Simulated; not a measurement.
All-electron atom: neutral beryllium in [He] 2s2 (the NIST ground configuration). Calculated with a radial shooting solver on a logarithmic mesh with Libxc functionals: non-relativistic Kohn-Sham, OLYP, spin-unpolarised, spherical densities, point nucleus.

Local quantities along the radius. ELF = 1/(1 + alpha^2) is the electron localisation function; alpha = (tau - tau_W)/tau_unif compares the Pauli kinetic energy density with that of the uniform gas; r v_xc is r times the local exchange-correlation potential (hartree bohr); 4 pi r^2 rho is in e/bohr.

r (bohr)	ELF	alpha	r v_xc	4 pi r^2 rho
0.01949	1.000	1.624e-06	-0.07464	0.1458
0.0218	1.000	2.076e-06	-0.08198	0.1790
0.02438	1.000	2.661e-06	-0.09007	0.2194
0.02727	1.000	3.421e-06	-0.09900	0.2682
0.03026	1.000	4.331e-06	-0.1081	0.3224
0.03384	1.000	5.604e-06	-0.1188	0.3920
0.03785	1.000	7.279e-06	-0.1306	0.4750
0.04234	1.000	9.497e-06	-0.1434	0.5733
0.04736	1.000	0.00001245	-0.1575	0.6892
0.05255	1.000	0.00001610	-0.1716	0.8142
0.05877	1.000	0.00002135	-0.1880	0.9695
0.06574	1.000	0.00002850	-0.2057	1.148
0.07353	1.000	0.00003836	-0.2248	1.350
0.08159	1.000	0.00005092	-0.2436	1.559
0.09126	1.000	0.00006973	-0.2652	1.807
0.1021	1.000	0.00009650	-0.2880	2.077
0.1142	1.000	0.0001351	-0.3118	2.363
0.1277	1.000	0.0001918	-0.3366	2.659
0.1417	1.000	0.0002689	-0.3603	2.935
0.1585	1.000	0.0003932	-0.3862	3.222
0.1773	1.000	0.0005855	-0.4122	3.485
0.1983	1.000	0.0008898	-0.4377	3.708
0.2218	1.000	0.001383	-0.4622	3.874
0.2461	1.000	0.002131	-0.4833	3.962
0.2753	1.000	0.003488	-0.5034	3.972
0.3079	1.000	0.005894	-0.5195	3.884
0.3444	1.000	0.01032	-0.5299	3.694
0.3852	1.000	0.01879	-0.5322	3.408
0.4274	0.999	0.03412	-0.5246	3.068
0.478	0.995	0.06793	-0.5037	2.643
0.5347	0.980	0.1423	-0.4696	2.189
0.5981	0.911	0.3130	-0.4288	1.740
0.669	0.662	0.7140	-0.3963	1.331
0.7423	0.297	1.540	-0.3898	1.012
0.8302	0.085	3.291	-0.4158	0.7512
0.9286	0.029	5.739	-0.4357	0.5828
1.039	0.021	6.880	-0.2525	0.5024
1.162	0.037	5.081	-0.1923	0.5003
1.289	0.125	2.643	-0.4108	0.5516
1.442	0.478	1.045	-0.4792	0.6366
1.613	0.879	0.3705	-0.5367	0.7258
1.804	0.985	0.1248	-0.5982	0.7948
2.018	0.998	0.04073	-0.6491	0.8244
2.239	1.000	0.01399	-0.6754	0.8067
2.504	1.000	0.004267	-0.6701	0.7381
2.801	1.000	0.001237	-0.6237	0.6284
3.133	1.000	0.0003345	-0.5482	0.4972
3.476	1.000	0.00009127	-0.4780	0.3752
3.888	1.000	0.00001994	-0.4281	0.2594
4.349	1.000	3.714e-06	-0.4154	0.1679
4.864	1.000	5.714e-07	-0.4336	0.1016
5.441	1.000	7.084e-08	-0.4615	0.05696
6.037	1.000	8.282e-09	-0.4698	0.03069
6.753	1.000	6.481e-10	-0.4400	0.01418
7.553	1.000	3.898e-11	-0.3742	0.005757
8.448	1.000	1.809e-12	-0.2900	0.002021
9.449	1.000	7.743e-13	-0.2069	0.0006050
10.49	1.000	0	-0.1416	0.0001694

On this mesh the ELF has minima near r = 1.0 bohr, which separate the shells.

Run time: the calculation behind this needed 0.05 s of wall time on one thread (processor not recorded).
